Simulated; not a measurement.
The multiplicity was assumed; other spin states weren't computed.

Species: B36 (hexagon with a central hole) (charge 0, multiplicity 1).

### Question
Give a relaxed geometry from PBE0-D3(BJ)/def2-SVP run with an electronic-structure code.

### Answer
the end point of this relaxation.
Cartesian coordinates (Å) in one orientation:
```xyz
36

B     -4.836    -0.002    -0.501
B     -4.150     1.420    -0.299
B     -3.308     2.882    -0.297
B     -2.421     4.188    -0.496
B     -4.148    -1.423    -0.302
B     -3.326    -0.002     0.148
B     -2.519     1.452     0.335
B     -1.664     2.879     0.149
B     -0.846     4.305    -0.296
B     -3.304    -2.884    -0.301
B     -2.517    -1.455     0.331
B     -1.663    -0.001     0.613
B     -0.832     1.438     0.610
B     -0.002     2.908     0.336
B      0.841     4.305    -0.297
B     -2.415    -4.190    -0.499
B     -1.661    -2.881     0.149
B     -0.830    -1.440     0.613
B      0.830     1.440     0.613
B      1.661     2.881     0.149
B      2.415     4.190    -0.499
B     -0.841    -4.305    -0.297
B      0.002    -2.908     0.336
B      0.831    -1.438     0.610
B      1.662     0.001     0.614
B      2.517     1.455     0.331
B      3.304     2.884    -0.301
B      0.846    -4.305    -0.295
B      1.664    -2.879     0.150
B      2.519    -1.452     0.335
B      3.326     0.002     0.149
B      4.148     1.423    -0.301
B      2.421    -4.188    -0.495
B      3.308    -2.882    -0.296
B      4.150    -1.420    -0.298
B      4.836     0.002    -0.500
```
